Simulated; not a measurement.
Born–Oppenheimer molecular dynamics of F4GeH3P (9 atoms, charge 0, multiplicity 1). It starts at the highest image of a converged band. Of that band: The profile has 2 maxima (images 3, 5) with wells between them (image 4): this band takes more than one step, which may be the mechanism or a detour left from its start path. A structure lower than the first end lies on the path between it and the top, so the climb from that side starts below the end, which may itself be a saddle point or a shallow side well. Neighbouring images differ by up to 1.6 eV, so the band resolves the path poorly. A vibrational analysis at the climbing image gives one clearly imaginary mode, 875i cm⁻¹: a first-order saddle point.

Computed with an electronic-structure code, RKS BLYP-D4/def2-SVP.

```
ensemble                      : NVE (velocity Verlet)
time step                     : 0.5 fs
steps asked                   : 200
starting velocities drawn for : 300 K
seed                          : 2448
```

First frame:

```xyz
9
Properties=species:S:1:pos:R:3
Ge -0.288 -0.107 0.070
F -0.002 0.982 1.682
F 1.397 -0.549 0.111
F -0.555 1.224 -1.020
F -0.881 -1.529 -0.793
P -2.546 -0.286 1.612
H -3.028 0.070 0.316
H -2.258 -1.664 1.374
H -1.166 0.546 1.915
```

Q: What does the run give?

A: All steps were run.

```yaml
steps_done: 200
time_covered: 100 fs
mean_temperature_over_the_second_half: 1214 K
spread_of_the_potential_energy_over_the_second_half: 9.9 meV per atom
mean_potential_energy_of_the_second_half_above_the_start: -91.9 meV per atom
```

The conserved energy stayed within 0.083 meV per atom of its start (net change 0.032 meV per atom), so the integration is sound. The kinetic energy rose, since the run started high on the potential surface and went downhill. It ends in pieces (F3GeH2P + FH), so much of that is their flight and rotation, not heat. A run of 0.1 ps of so small a system gives no equilibrium averages. The orbitals stay closed-shell, which can raise the energy where a bond breaks towards radicals; this wasn't checked here.

Q: What happens to the structure?

A: Between its relaxed ends the band would form Ge1–P6, F2–H9 and break Ge1–F2, P6–H9. These pairs go: Ge1–P6 2.74 → 2.25 Å, F2–H9 1.27 → 0.91 Å, Ge1–F2 1.97 → 3.82 Å, P6–H9 1.64 → 3.42 Å. In the last frame they stand as after the step (other bonds may differ from the relaxed reactants and products). It ends as F3GeH2P + FH. Pairs count as bonded within 1.25 times the sum of covalent radii (0.12 Å more for H–H). This is one draw of velocities; another would differ in detail.

Q: How do temperature and energy run in time?

A: 
```json
{"time (fs)": "0", "T (K)": "300", "potential energy less start (eV)": "0.000", "conserved less start (meV/atom)": "0.00"}
{"time (fs)": "3", "T (K)": "263", "potential energy less start (eV)": "0.034", "conserved less start (meV/atom)": "0.01"}
{"time (fs)": "6", "T (K)": "192", "potential energy less start (eV)": "0.098", "conserved less start (meV/atom)": "0.02"}
{"time (fs)": "9", "T (K)": "153", "potential energy less start (eV)": "0.133", "conserved less start (meV/atom)": "0.03"}
{"time (fs)": "12", "T (K)": "178", "potential energy less start (eV)": "0.110", "conserved less start (meV/atom)": "0.02"}
{"time (fs)": "15", "T (K)": "230", "potential energy less start (eV)": "0.064", "conserved less start (meV/atom)": "0.01"}
{"time (fs)": "18", "T (K)": "285", "potential energy less start (eV)": "0.014", "conserved less start (meV/atom)": "0.02"}
{"time (fs)": "21", "T (K)": "380", "potential energy less start (eV)": "-0.073", "conserved less start (meV/atom)": "0.00"}
{"time (fs)": "24", "T (K)": "453", "potential energy less start (eV)": "-0.138", "conserved less start (meV/atom)": "0.03"}
{"time (fs)": "27", "T (K)": "584", "potential energy less start (eV)": "-0.257", "conserved less start (meV/atom)": "-0.03"}
{"time (fs)": "30", "T (K)": "654", "potential energy less start (eV)": "-0.320", "conserved less start (meV/atom)": "0.03"}
{"time (fs)": "33", "T (K)": "742", "potential energy less start (eV)": "-0.400", "conserved less start (meV/atom)": "-0.01"}
{"time (fs)": "36", "T (K)": "782", "potential energy less start (eV)": "-0.436", "conserved less start (meV/atom)": "-0.01"}
{"time (fs)": "39", "T (K)": "796", "potential energy less start (eV)": "-0.448", "conserved less start (meV/atom)": "0.04"}
{"time (fs)": "42", "T (K)": "864", "potential energy less start (eV)": "-0.511", "conserved less start (meV/atom)": "-0.03"}
{"time (fs)": "45", "T (K)": "915", "potential energy less start (eV)": "-0.556", "conserved less start (meV/atom)": "0.02"}
{"time (fs)": "48", "T (K)": "1010", "potential energy less start (eV)": "-0.642", "conserved less start (meV/atom)": "0.03"}
{"time (fs)": "51", "T (K)": "1153", "potential energy less start (eV)": "-0.772", "conserved less start (meV/atom)": "-0.05"}
{"time (fs)": "54", "T (K)": "1252", "potential energy less start (eV)": "-0.861", "conserved less start (meV/atom)": "0.01"}
{"time (fs)": "57", "T (K)": "1356", "potential energy less start (eV)": "-0.955", "conserved less start (meV/atom)": "0.02"}
{"time (fs)": "60", "T (K)": "1435", "potential energy less start (eV)": "-1.027", "conserved less start (meV/atom)": "-0.07"}
{"time (fs)": "63", "T (K)": "1386", "potential energy less start (eV)": "-0.983", "conserved less start (meV/atom)": "-0.01"}
{"time (fs)": "66", "T (K)": "1274", "potential energy less start (eV)": "-0.881", "conserved less start (meV/atom)": "0.05"}
{"time (fs)": "69", "T (K)": "1197", "potential energy less start (eV)": "-0.812", "conserved less start (meV/atom)": "-0.02"}
{"time (fs)": "72", "T (K)": "1160", "potential energy less start (eV)": "-0.778", "conserved less start (meV/atom)": "-0.02"}
{"time (fs)": "75", "T (K)": "1164", "potential energy less start (eV)": "-0.781", "conserved less start (meV/atom)": "0.05"}
{"time (fs)": "78", "T (K)": "1207", "potential energy less start (eV)": "-0.821", "conserved less start (meV/atom)": "-0.01"}
{"time (fs)": "81", "T (K)": "1216", "potential energy less start (eV)": "-0.829", "conserved less start (meV/atom)": "-0.06"}
{"time (fs)": "84", "T (K)": "1165", "potential energy less start (eV)": "-0.782", "conserved less start (meV/atom)": "0.02"}
{"time (fs)": "87", "T (K)": "1128", "potential energy less start (eV)": "-0.749", "conserved less start (meV/atom)": "0.02"}
{"time (fs)": "90", "T (K)": "1119", "potential energy less start (eV)": "-0.742", "conserved less start (meV/atom)": "-0.07"}
{"time (fs)": "93", "T (K)": "1087", "potential energy less start (eV)": "-0.712", "conserved less start (meV/atom)": "-0.01"}
{"time (fs)": "96", "T (K)": "1103", "potential energy less start (eV)": "-0.726", "conserved less start (meV/atom)": "0.05"}
{"time (fs)": "99", "T (K)": "1223", "potential energy less start (eV)": "-0.836", "conserved less start (meV/atom)": "-0.06"}
```

Run time: 4.3 min on 4 threads of Arm Neoverse V2, with other jobs on the host, peak memory 0.18 GiB.
